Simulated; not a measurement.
C8H9, charge +1, singlet, geometry from GFN2-xTB (a state made from the parent by changing its charge). Base run: BLYP/3-21G.

Here is a job for the program.
Input:
```yaml
crystal:
  periodic: [false, false, false]
  atoms:
    - {symbol: C, position_ang: [-2.84464279, 0.04649701, 0.04060644]}
    - {symbol: C, position_ang: [-1.48483725, 0.02225562, 0.02242319]}
    - {symbol: C, position_ang: [-0.76721335, -1.12416684, -0.46941049]}
    - {symbol: C, position_ang: [0.59476820, -1.13705917, -0.48473511]}
    - {symbol: C, position_ang: [1.33864793, -0.02942992, -0.01831570]}
    - {symbol: C, position_ang: [2.80491693, -0.04042694, -0.03932069]}
    - {symbol: C, position_ang: [0.64740215, 1.10710817, 0.46627047]}
    - {symbol: C, position_ang: [-0.71265377, 1.14338300, 0.49109166]}
    - {symbol: H, position_ang: [-3.42911114, -0.79014362, -0.31122033]}
    - {symbol: H, position_ang: [-3.38924429, 0.90372228, 0.40659655]}
    - {symbol: H, position_ang: [-1.33265729, -1.97290228, -0.82446482]}
    - {symbol: H, position_ang: [1.12585374, -2.00167110, -0.85463579]}
    - {symbol: H, position_ang: [3.21163936, -1.01549099, -0.29212431]}
    - {symbol: H, position_ang: [3.20888197, 0.29839456, 0.91641367]}
    - {symbol: H, position_ang: [3.16210023, 0.68717761, -0.77495889]}
    - {symbol: H, position_ang: [1.22144110, 1.95096191, 0.82007961]}
    - {symbol: H, position_ang: [-1.23723184, 2.01098602, 0.86265594]}
basis:
  gaussian:
    orbitals: 3-21G.json
hamiltonian:
  xc: blyp
total_charge: 1
```
The basis file holds 3-21G in the JSON format of the Basis Set Exchange.

The base run was repeated with changes; each row names its change, and settings that it needs were set with it.

| change | basis functions | E (Eh) | core-seconds (rough) |
|---|---|---|---|
| base | 90 | -308.13120 | 2 |
| basis = STO-3G | 49 | -306.05905 | 2 |
| basis = 6-31G | 90 | -309.77238 | 3 |
| basis = def2-SV(P) | 130 | -309.58217 | 3 |
| basis = def2-SVP | 157 | -309.60358 | 4 |
| basis = cc-pVDZ | 157 | ? | 4 |
| basis = pc-1 | 157 | -309.78415 | 3 |
| basis = pcseg-1 | 157 | ? | 3 |
| basis = 6-31G** | 165 | -309.84893 | 3 |
| basis = 6-311G** | ? | ? | 6 |
| basis = def2-SVPD | ? | ? | 20 |
| basis = 6-311++G** | 239 | -309.91514 | 7 |
| basis = aug-pcseg-1 | 265 | -309.78867 | 20 |

Problem. Complete the blanks.

Solution. 
- basis = cc-pVDZ, E (Eh): -309.84225
- basis = pcseg-1, E (Eh): -309.77837
- basis = 6-311G**, basis functions: 198
- basis = 6-311G**, E (Eh): -309.91363
- basis = def2-SVPD, basis functions: 232
- basis = def2-SVPD, E (Eh): -309.62032

Totals compare only among sets that treat the same electrons; sets with core potentials leave the core out.
